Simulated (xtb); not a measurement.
FZn (SMILES [F][Zn+]), charge +1, singlet, from a rough starting geometry (GFN-xTB shapes and energies of metal compounds can be far from the true ones).

Input for xtb:
```
$ xtb mol.xyz --gfn 2 --chrg 1 --opt vtight --json

# file mol.xyz
2

Zn    -0.41266344    -0.42944958    -0.59756815
F      0.41627991     0.41807015     0.62572830
```

Q: What does this run give for the HOMO-LUMO gap, total energy at the end of the optimisation?

A: 
```
Property                                         Result
-------------------------------------------  ----------
HOMO-LUMO gap                                   1.91 eV
total energy at the end of the optimisation  -4.6596 Eh
```
